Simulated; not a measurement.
U2+, 90 electrons, occupied as [Rn] 5f3 7s1 (not the ground configuration). Calculated with a radial shooting solver on a logarithmic mesh with Libxc functionals: scalar-relativistic Kohn-Sham, PBEsol, spin-polarised, spherical densities, finite nucleus; open shells are filled with parallel spins first (spin-orbit coupling, left out, can overturn this in heavy ions); Fermi nuclear charge, rms radius 5.8571 fm.

Normalised radial functions P(r) = r R(r), r in bohr:

```
   r/bohr * 5d down (the largest magnitude, 1.23, reaches the edge; | marks zero)
0.0006427                             *
0.0007482                             *
0.0008781                             *
 0.001022                             *
   0.0012                             *
 0.001408                             *
 0.001639                             *
 0.001923                             *
 0.002257                             *
 0.002627                             *
 0.003083                             *
 0.003589                             *
 0.004212                             *
 0.004943                             *
 0.005754                             *
 0.006753                             *
 0.007925                             *
 0.009226                             *
  0.01083                             *
   0.0126                             *
  0.01479                             |*
  0.01736                             |*
  0.02021                             |*
  0.02371                             | *
   0.0276                             |  *
  0.03239                             |  *
  0.03801                             |    *
  0.04426                             |     *
  0.05193                             |      *
  0.06095                             |        *
  0.07095                             |         *
  0.08326                             |          *
  0.09693                             |         *
   0.1137                             |       *
   0.1335                             |    *
   0.1554                             *
   0.1824                       *     |
    0.214                  *          |
   0.2491              *              |
   0.2924              *              |
   0.3403                  *          |
   0.3994                         *   |
   0.4687                             |     *
   0.5456                             |              *
   0.6403                             |                      *
   0.7454                             |                          *
   0.8748                             |                          *
    1.027                             |                      *
    1.195                             |                *
    1.402                             |          *
    1.646                             |      *
    1.916                             |  *
    2.248                             |*
    2.618                             |*
    3.072                             *
    3.605                             *
    4.196                             *
    4.924                             *
    5.779                             *
    6.728                             *
    7.895                             *
    9.191                             *
    10.79                             *
```

5d down: eigenvalue -112.70 eV, 2 radial nodes at r = 0.156, 0.427 bohr, <r> = 0.882 bohr, 90 % of the charge inside 1.29 bohr.

Cost: the calculation behind this took 0.52 s on one thread (processor not recorded).
